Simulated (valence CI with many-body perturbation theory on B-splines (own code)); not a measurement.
**E1 line list for Pa78+**

Method: configuration interaction combined with many-body perturbation theory (CI+MBPT): three valence electrons over a frozen Dirac-Fock core [Ne], radial functions for each j: 11 s, 11 p, 9 d, 7 f, 5 g, 2 h, 1 i, with the one-electron correlation potential Σ1, the two-electron term Σ2, the three-electron term Σ3, Breit, model QED; selected CI, second order for the rest (own B-spline code, finite nucleus).

The last digits are not significant, and no measured levels were compared; by estimate large intervals hold to a few tenths of a per cent, small ones and those within an open d or f shell to about a per cent.

Lines 201 to 250 of 262 in falling wavelength, among levels below 229.27 Ry, chosen from the strongest by gf and those to the six lowest levels. Wavelengths and rates use the calculated energies. Electric multipoles are in the length gauge, E1 and E2 with the static RPA response of the core. Weak lines are less certain than strong ones. Lines between different terms over intervals too small for the method are left out, as are lines whose strength nearly cancels. The highest levels of a list are the least certain.

Levels are named by their leading jj configuration (3d3/2^4 stands for four electrons in 3d with j = 3/2), which in mixed levels can hold well under half, so a name can repeat and another be missing. Letters in brackets count levels of one name in rising energy.

| λ vac (nm) | Upper | Lower | A (s⁻¹) | S (a.u.) with core polarisation | S without |
| --- | --- | --- | --- | --- | --- |
| 0.9208 | (3s 3p3/2 3d3/2) J=3/2 [b] | (3s 3p1/2 3p3/2) J=3/2 [a] | 4.89e+11 | 7.54e-04 | 7.63e-04 |
| 0.9113 | (3s 3p3/2 3d3/2) J=5/2 [b] | (3s 3p1/2 3p3/2) J=3/2 [a] | 1.50e+11 | 3.35e-04 | 3.39e-04 |
| 0.9047 | (3s 3p3/2 3d3/2) J=1/2 [c] | (3s 3p1/2 3p3/2) J=3/2 [a] | 2.15e+10 | 1.57e-05 | 1.59e-05 |
| 0.8468 | (3s 3p3/2 3d5/2) J=5/2 [a] | (3s 3p1/2 3p3/2) J=3/2 [b] | 1.11e+11 | 1.99e-04 | 2.02e-04 |
| 0.8377 | (3s 3p3/2 3d5/2) J=3/2 [a] | (3s 3p1/2 3p3/2) J=3/2 [b] | 2.09e+11 | 2.43e-04 | 2.46e-04 |
| 0.8339 | (3s 3p3/2 3d5/2) J=5/2 [a] | (3s 3p1/2 3p3/2) J=5/2 | 2.69e+11 | 4.62e-04 | 4.68e-04 |
| 0.8284 | (3s 3p3/2 3d5/2) J=7/2 [a] | (3s 3p1/2 3p3/2) J=5/2 | 1.88e+11 | 4.22e-04 | 4.27e-04 |
| 0.8251 | (3s 3p3/2 3d5/2) J=3/2 [a] | (3s 3p1/2 3p3/2) J=5/2 | 2.42e+09 | 2.68e-06 | 2.72e-06 |
| 0.8236 | (3s 3p1/2 3d5/2) J=3/2 | (3s 3p1/2^2) J=1/2 | 7.23e+11 | 7.97e-04 | 8.07e-04 |
| 0.8208 | (3s 3p3/2 3d5/2) J=1/2 | (3s 3p1/2 3p3/2) J=3/2 [b] | 2.10e+11 | 1.15e-04 | 1.16e-04 |
| 0.8203 | (3s 3p3/2 3d5/2) J=5/2 [a] | (3s 3p1/2 3p3/2) J=3/2 [a] | 3.54e+09 | 5.79e-06 | 5.86e-06 |
| 0.8137 | (3s 3p3/2 3d5/2) J=7/2 [b] | (3s 3p1/2 3p3/2) J=5/2 | 1.54e+11 | 3.28e-04 | 3.32e-04 |
| 0.8125 | (3s 3p3/2 3d5/2) J=3/2 [b] | (3s 3p1/2 3p3/2) J=3/2 [b] | 1.93e+08 | 2.04e-07 | 2.06e-07 |
| 0.8118 | (3s 3p3/2 3d5/2) J=3/2 [a] | (3s 3p1/2 3p3/2) J=3/2 [a] | 1.09e+11 | 1.15e-04 | 1.16e-04 |
| 0.8113 | (3s 3p3/2 3d5/2) J=5/2 [b] | (3s 3p1/2 3p3/2) J=3/2 [b] | 1.53e+11 | 2.42e-04 | 2.45e-04 |
| 0.8006 | (3s 3p3/2 3d5/2) J=3/2 [b] | (3s 3p1/2 3p3/2) J=5/2 | 1.27e+11 | 1.29e-04 | 1.30e-04 |
| 0.7994 | (3s 3p3/2 3d5/2) J=5/2 [b] | (3s 3p1/2 3p3/2) J=5/2 | 5.67e+10 | 8.57e-05 | 8.68e-05 |
| 0.7959 | (3s 3p3/2 3d5/2) J=1/2 | (3s 3p1/2 3p3/2) J=3/2 [a] | 5.59e+08 | 2.78e-07 | 2.83e-07 |
| 0.7881 | (3s 3p3/2 3d5/2) J=3/2 [b] | (3s 3p1/2 3p3/2) J=3/2 [a] | 4.11e+09 | 3.97e-06 | 4.02e-06 |
| 0.7870 | (3s 3p3/2 3d5/2) J=5/2 [b] | (3s 3p1/2 3p3/2) J=3/2 [a] | 3.83e+10 | 5.53e-05 | 5.60e-05 |
| 0.7216 | (3p1/2 3p3/2 3d3/2) J=5/2 [a] | (3s^2 3p3/2) J=3/2 | 1.35e+09 | 1.50e-06 | 1.52e-06 |
| 0.7088 | (3p1/2 3d3/2^2) J=5/2 | (3s 3p1/2 3p3/2) J=3/2 [b] | 7.58e+09 | 7.99e-06 | 8.12e-06 |
| 0.7064 | (3p1/2^2 3d3/2) J=3/2 | (3s^2 3p1/2) J=1/2 | 2.60e+09 | 1.81e-06 | 1.84e-06 |
| 0.7016 | (3p1/2 3p3/2 3d3/2) J=3/2 [b] | (3s^2 3p3/2) J=3/2 | 3.59e+08 | 2.45e-07 | 2.52e-07 |
| 0.7007 | (3p1/2 3p3/2 3d3/2) J=5/2 [b] | (3s^2 3p3/2) J=3/2 | 5.68e+09 | 5.79e-06 | 5.89e-06 |
| 0.6998 | (3p1/2 3d3/2^2) J=5/2 | (3s 3p1/2 3p3/2) J=5/2 | 1.66e+09 | 1.69e-06 | 1.71e-06 |
| 0.6986 | (3p1/2 3p3/2 3d3/2) J=1/2 [b] | (3s^2 3p3/2) J=3/2 | 3.89e+08 | 1.31e-07 | 1.36e-07 |
| 0.6902 | (3p1/2 3d3/2^2) J=5/2 | (3s 3p1/2 3p3/2) J=3/2 [a] | 8.10e+08 | 7.89e-07 | 8.00e-07 |
| 0.6897 | (3s 3d3/2^2) J=3/2 | (3s^2 3p3/2) J=3/2 | 7.51e+08 | 4.86e-07 | 4.94e-07 |
| 0.6860 | (3p1/2 3d3/2^2) J=1/2 | (3s 3p1/2 3p3/2) J=3/2 [b] | 1.78e+08 | 5.68e-08 | 5.97e-08 |
| 0.6858 | (3p1/2 3d3/2^2) J=3/2 | (3s 3p1/2 3p3/2) J=3/2 [b] | 3.08e+09 | 1.96e-06 | 1.99e-06 |
| 0.6824 | (3s 3d3/2^2) J=5/2 | (3s^2 3p3/2) J=3/2 | 6.37e+09 | 6.00e-06 | 6.07e-06 |
| 0.6773 | (3p1/2 3d3/2^2) J=3/2 | (3s 3p1/2 3p3/2) J=5/2 | 1.61e+08 | 9.89e-08 | 1.00e-07 |
| 0.6684 | (3p1/2 3d3/2^2) J=3/2 | (3s 3p1/2 3p3/2) J=3/2 [a] | 4.52e+08 | 2.66e-07 | 2.69e-07 |
| 0.6262 | (3p1/2 3p3/2 3d5/2) J=5/2 [b] | (3s^2 3p3/2) J=3/2 | 4.30e+07 | 3.12e-08 | 3.16e-08 |
| 0.6223 | (3p1/2 3p3/2 3d5/2) J=1/2 | (3s^2 3p3/2) J=3/2 | 2.51e+08 | 5.98e-08 | 6.06e-08 |
| 0.6197 | (3s 3d3/2 3d5/2) J=5/2 [a] | (3s^2 3p3/2) J=3/2 | 3.12e+08 | 2.19e-07 | 2.23e-07 |
| 0.6095 | (3s 3d3/2 3d5/2) J=5/2 [b] | (3s^2 3p3/2) J=3/2 | 1.03e+09 | 6.88e-07 | 6.98e-07 |
| 0.6068 | (3s 3d3/2 3d5/2) J=3/2 [b] | (3s^2 3p3/2) J=3/2 | 1.56e+09 | 6.86e-07 | 6.95e-07 |
| 0.6034 | (3s 3d3/2 3d5/2) J=1/2 | (3s^2 3p3/2) J=3/2 | 5.78e+09 | 1.25e-06 | 1.27e-06 |
| 0.5553 | (3p1/2 3p3/2^2) J=3/2 | (3s 3p1/2^2) J=1/2 | 1.50e+09 | 5.06e-07 | 5.11e-07 |
| 0.5506 | (3s 3p3/2 3d3/2) J=1/2 [a] | (3s 3p1/2^2) J=1/2 | 3.46e+09 | 5.70e-07 | 5.75e-07 |
| 0.5499 | (3s 3p3/2 3d3/2) J=3/2 [a] | (3s 3p1/2^2) J=1/2 | 3.37e+09 | 1.11e-06 | 1.12e-06 |
| 0.5493 | (3s 3p3/2^2) J=1/2 | (3s^2 3p1/2) J=1/2 | 1.60e+10 | 2.63e-06 | 2.65e-06 |
| 0.5488 | (3s 3p3/2 3d3/2) J=1/2 [b] | (3s 3p1/2^2) J=1/2 | 1.35e+10 | 2.21e-06 | 2.23e-06 |
| 0.5471 | (3s 3p3/2^2) J=3/2 | (3s^2 3p1/2) J=1/2 | 6.61e+09 | 2.14e-06 | 2.16e-06 |
| 0.5383 | (3s 3p3/2 3d3/2) J=3/2 [b] | (3s 3p1/2^2) J=1/2 | 1.42e+09 | 4.36e-07 | 4.42e-07 |
| 0.5328 | (3s 3p3/2 3d3/2) J=1/2 [c] | (3s 3p1/2^2) J=1/2 | 2.82e+08 | 4.20e-08 | 4.21e-08 |
| 0.4991 | (3s 3p3/2 3d5/2) J=3/2 [a] | (3s 3p1/2^2) J=1/2 | 1.53e+09 | 3.76e-07 | 3.82e-07 |
| 0.4931 | (3s 3p3/2 3d5/2) J=1/2 | (3s 3p1/2^2) J=1/2 | 6.19e+09 | 7.32e-07 | 7.44e-07 |

The calculation behind this took 2.7 min (wall time) on one thread of AMD EPYC 7R43 (Zen 3). The host was shared, so the time is rough.
